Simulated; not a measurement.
`CCC#CCCCC` + `CCO` → `CCCOCC` + `CC#CCC`  (substitution at a C–C bond)

Gas-phase electronic energies from the program, PBE0-D4/def2-TZVP geometries. CCSD(T)/CBS adds triple-zeta CCSD(T) − MP2 to the extrapolated MP2 energy (def2 sets, frozen cores). Functionals use def2-TZVPP. B3LYP here is the variant with VWN-RPA as its local correlation; programs differ in this. Each species was taken in one conformer, which may not be the lowest.

```tsv
level	ΔE (kJ/mol)
r2SCAN-D4	26.3
B3LYP-D4	24.8
HF/def2-TZVPP	21.3
MP2/def2-TZVPP	36.8
SCS-MP2/def2-TZVPP	32.6
CCSD/def2-TZVPP	30.5
SCS-MP2/def2-QZVPP	34.0
MP2/CBS(def2)	38.9
```

**Question.** What does CCSD(T)/CBS give? (An estimate is asked.)

**Answer.** The program gave: +33.2 kJ/mol. The listed levels differ from it by -6.9, -8.4, -11.9, 3.6, -0.6, -2.7, 0.8, 5.7 kJ/mol.

Largest T1 diagnostic among the species: 0.010.

In def2-TZVPP, CCSD(T) changes the Hartree–Fock value by +9.7 kJ/mol (the triples alone add +0.5 kJ/mol) and MP2 changes it by +15.4 kJ/mol. The D4 term adds +3.1 kJ/mol with B3LYP and +1.9 kJ/mol with PBE0; it sums over pairs of atoms, weighted by their polarisabilities, and B3LYP, whose exchange is more repulsive, gets the larger term.

CCSD(T)/CBS has its own doubt, a few kJ/mol and more with outer-core shells, so smaller differences from it don't rank the levels.

Wall times of runs on species here (9 to 22 atoms): PBE0-D4/def2-TZVPP single point (4 runs), 2.1 to 5.5 s each on 2 to 4 threads, plus one NVIDIA H100 GPU for 2 of the runs; PBE0-D4/def2-TZVP vibrational analysis (2 runs), 63 s to 2.7 min each on 2 to 4 threads. They ran on AMD EPYC 7R13 or Intel Xeon Platinum 8488C (where recorded). Some hosts and some GPUs were shared, and the program was a development build.
